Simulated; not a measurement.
Stretching the Mg1–H2 bond in H2Mg (SMILES [MgH2]) (multiplicity 1 held, fragments rigid). Energies count from the point at 1.700 Å.
Geometry at that point (charge 0, multiplicity 1):
```xyz
3

Mg     0.00000     0.00000     0.00000
H      0.00000     0.00000    -1.69978
H      0.00000     0.00000     1.69978
```

R- and RO- levels are restricted; in cc, def2 and unpolarised 6-31G sets they are followed outwards from rest. Active spaces are followed from a long bond inwards. Full CI gives the lowest state of the spin. Curves can end on different states.

Cores are frozen in the correlated methods.

Programs: an electronic-structure code (Gaussian orbitals). Values without a source in brackets are computed.

R-PBE/def2-TZVPP gives 89.82 kcal/mol for the energy at R = 5.439 Å.

Question: Predict the shift from PBE, with its sign, for: R-r2SCAN/def2-TZVPP, R-B3LYP/def2-TZVPP, R-wB97X-V/def2-TZVPP, R-MP2/def2-TZVPP, R-CCSD(T)/def2-TZVPP, SC-NEVPT2 on CASSCF(2,2)/def2-TZVPP, FIC-MRCISD+Q on CASSCF(2,2)/def2-TZVPP, FCI/def2-TZVPP.

Answer: R-r2SCAN/def2-TZVPP 7.94; R-B3LYP/def2-TZVPP 9.72; R-wB97X-V/def2-TZVPP 34.49; R-MP2/def2-TZVPP 12.17; R-CCSD(T)/def2-TZVPP -22.14; SC-NEVPT2 on CASSCF(2,2)/def2-TZVPP -21.61; FIC-MRCISD+Q on CASSCF(2,2)/def2-TZVPP -17.93; FCI/def2-TZVPP -17.85 kcal/mol. 4 of 8 lie above PBE; the widest gap is to R-wB97X-V/def2-TZVPP. R-CCSD(T) falls below full CI here because restricted coupled cluster breaks down on a nearly broken bond (T1 = 0.22): its value is a failure of the method, not the bond's true energy.

Doubts at one or more of the structures used: a restricted determinant that unrestricted orbitals would lower (R-PBE/def2-TZVPP, R-r2SCAN/def2-TZVPP, R-B3LYP/def2-TZVPP, R-wB97X-V/def2-TZVPP, R-MP2/def2-TZVPP, R-CCSD(T)/def2-TZVPP); other coupled-cluster roots lie near (R-CCSD(T)/def2-TZVPP); T1 above 0.05 (R-CCSD(T)/def2-TZVPP).

The program is a quantum-chemistry and plane-wave code.
